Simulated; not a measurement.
Series: sandwiches with metal-metal bonds or inorganic rings. Gas-phase values, no solvent. Each species was relaxed from one start; no search for lower structures was made at this level. Multiplicities of some members were assumed. In the def2 sets, heavy atoms carry core potentials. All members: neutral, multiplicity 1. Level: B3LYP-D3(BJ)/def2-SVPD // PBE-D3(BJ)/def2-SVP, beside PBE-D3(BJ)/def2-SVPD // PBE-D3(BJ)/def2-SVP at the same geometries. B3LYP has the VWN-RPA correlation part, as in Gaussian.

```csv
species,"HOMO–LUMO gap, PBE (eV)","HOMO–LUMO gap, B3LYP-D3(BJ) (eV)"
Fe(P5)2,1.60,withheld
dilithium silole Li2[C4H4Si],3.16,4.26
Cd2Cp2,3.25,4.50
Mg2Cp2,3.79,4.90
diberyllocene Be2Cp2,4.32,5.56
Zn2Cp2,4.90,6.12
```

### Question
Fit y = a + b·x, y being the HOMO–LUMO gap at the first level, to the 5 complete rows by least squares, with x = the PBE value in eV. Give a, b and the rms residual, and predict the withheld value.

### Answer
Means of the 5 rows: x̄ = 3.884, ȳ = 5.068 eV. Σ(x − x̄)² = 2.1573 and Σ(x − x̄)(y − ȳ) = 2.2442, so b = 1.040 and a = ȳ − b·x̄ = 1.029 eV. The rms residual is 0.060 eV. At x = 1.6 the line gives 2.69 eV, outside the range of the fitted rows. The run for Fe(P5)2 gave 3.05 eV, so the line is off by 0.36 eV, more than twice the rms residual.

Codes: unnamed code.
